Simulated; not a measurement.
All-electron atom: Th3+ in [Rn] 5f0.75 7s0.25 (fractional occupations, a model configuration).

Calculated with a radial shooting solver on a logarithmic mesh with Libxc functionals: Dirac Kohn-Sham, OLYP, spin-unpolarised, spherical densities, point nucleus; open shells fill j = l - 1/2 first.

Energy parts (eV):
part                       energy
total                  -722295.78
kinetic                 876101.72
electron-nucleus      -1854381.15
Hartree                 268719.13
exchange-correlation    -12735.48

Orbitals (lengths in bohr, moments of r in powers of bohr; r(max) is where P^2 peaks; r(90%) holds 90 % of the orbital's charge):
orbital  occ.  eigenvalue (eV)      <r>    r(max)  r(90%)
1s1/2       2        -109827.5  0.01409  0.008436  0.0260
2s1/2       2        -20367.86  0.05842   0.05016  0.0923
2p1/2       2        -19622.76  0.04745   0.03601  0.0801
2p3/2       4        -16188.73  0.05741   0.04469  0.0933
3s1/2       2        -5119.876   0.1520    0.1414   0.224
3p1/2       2        -4782.641   0.1430    0.1311   0.216
3p3/2       4        -3995.804   0.1610    0.1484   0.241
3d3/2       4        -3460.005   0.1390    0.1143   0.216
3d5/2       6        -3298.446   0.1443    0.1189   0.223
4s1/2       2        -1301.922   0.3313    0.3153   0.475
4p1/2       2        -1151.282   0.3302    0.3115   0.479
4p3/2       4        -948.2606   0.3662    0.3454   0.529
4d3/2       4        -707.7078   0.3640    0.3336   0.540
4d5/2       6        -670.1292   0.3750    0.3434   0.555
4f5/2       6        -354.2162   0.3671    0.2938   0.571
4f7/2       8        -344.6206   0.3726    0.2981   0.579
5s1/2       2        -301.9093   0.6975    0.6603   0.986
5p1/2       2        -244.5924   0.7283    0.6815    1.04
5p3/2       4        -198.0224   0.8077    0.7535    1.15
5d3/2       4        -114.4474   0.9142    0.8212    1.33
5d5/2       6        -107.6102   0.9429    0.8453    1.38
5f5/2    0.75         -24.1985    1.528     1.144    2.44
5f7/2       0         -23.5310    1.563     1.167    2.50
6s1/2       2         -66.1610    1.537     1.419    2.17
6p1/2       2         -49.6746    1.708     1.551    2.44
6p3/2       4         -41.7138    1.911     1.732    2.73
7s1/2    0.25         -21.4405    3.477     3.248    4.88

The highest occupied level is 7s1/2 at -21.441 eV. The configuration is held as typed, so some empty levels lie below it. Summed over all electrons, <r^2> = 54.10 bohr^2, which gives a Langevin (diamagnetic) susceptibility term of -42.8 x 10^-6 cm^3/mol.

The run behind this took 0.23 s of wall time on one thread (processor not recorded).
